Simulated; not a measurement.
Reactions of C$_{2}$H$_{9}$AlGe (`[CH3][AlH][GeH2][CH3]`).

Computed with an electronic-structure code on PBE0-D4/def2-TZVP structures; ΔE is electronic, products minus reactants. CBS: MP2 limit from def2 TZ/QZ plus the TZ coupled-cluster correction, frozen cores. This one scheme is used for every species. Functionals use def2-TZVPP. B3LYP here is the variant with VWN-RPA as its local correlation; programs differ in this. Elements past krypton have def2 core potentials. For Ge, Se, Te outer-core shells are correlated without core-valence functions, which leaves a few kJ/mol of doubt a bond. Scalar relativity is left out up to krypton. One conformer a species, not always the lowest. Close contacts that the SMILES don't draw, and that count in the energies: H···Al 1.98 Å in `[CH3][AlH][SiH2]S[SiH3]`.

```tsv
reaction	B2PLYP (kcal/mol)	B3LYP-D4 (kcal/mol)	HF/CBS(def2) (kcal/mol)	CCSD(T)/CBS(def2) (kcal/mol)
`[CH3][AlH][GeH2][CH3]` + `C=CF` → `C=[C](F)[GeH2][CH3]` + `[CH3][AlH2]`	9.2	9.5	8.6	9.2
`[CH3][AlH][GeH2][CH3]` + `C[SeH]` → `[CH3][AlH][Se]C` + `[CH3][GeH3]`	-24.5	-23.9	-26.0	-24.7
`[CH3][AlH][GeH2][CH3]` + `O=C(O)[CH2][GeH3]` → `[CH3][GeH2][C](=O)O` + `[CH3][AlH][CH2][GeH3]`	3.9	4.5	6.2	4.1
`[CH3][AlH][GeH2][CH3]` + `[SiH3]S` → `[CH3][AlH][S][SiH3]` + `[CH3][GeH3]`	-25.7	-25.6	-27.2	-26.1
`[CH3][AlH][GeH2][CH3]` + `C[SiH2]S[SiH3]` → `[CH3][AlH][SiH2]S[SiH3]` + `[CH3][GeH2][CH3]`	5.7	4.9	9.9	3.8
`[CH3][AlH][GeH2][CH3]` + H₂Te → `[CH3][AlH][TeH]` + `[CH3][GeH3]`	-25.6	-24.3	-27.7	-25.9
`[CH3][AlH][GeH2][CH3]` + `[SiH3][TeH]` → `[CH3][AlH][Te][SiH3]` + `[CH3][GeH3]`	-26.1	-25.5	-27.5	-27.0
`[CH3][AlH][GeH2][CH3]` + `N=C=O` → `[CH3][AlH][N]=C=O` + `[CH3][GeH3]`	-33.2	-31.9	-38.6	-31.5
`[CH3][AlH][GeH2][CH3]` + `NCC[SiH2]F` → `[CH3][AlH][CH2][SiH2]F` + `[CH3][GeH2][CH2]N`	-3.4	-2.6	-2.3	-3.5
`[CH3][AlH][GeH2][CH3]` + `[NH2][AlH2]` → `[CH3][AlH][NH][AlH2]` + `[CH3][GeH3]`	-19.5	-18.7	-21.2	-18.7
```

Largest T1 diagnostic: 0.018, for `N=C=O`.

Wall times of runs on species here (3 to 14 atoms): PBE0-D4/def2-TZVPP single point (26 runs), 0.25 to 5.5 s each on 2 to 4 threads; B3LYP-D4/def2-TZVPP single point (26 runs), 0.35 to 9 s each on 2 to 4 threads; PBE0-D4/def2-TZVP vibrational analysis (17 runs), 1.5 s to 4.2 min each on 2 to 4 threads; CCSD(T)/def2-TZVPP single point (26 runs), 0.75 s to 14 min each on 2 to 4 threads, plus one NVIDIA H100 GPU for one of the runs. They ran on various AMD EPYC, Arm Neoverse and Intel Xeon processors (where recorded). Some hosts and some GPUs were shared with other jobs. The program was a development build.
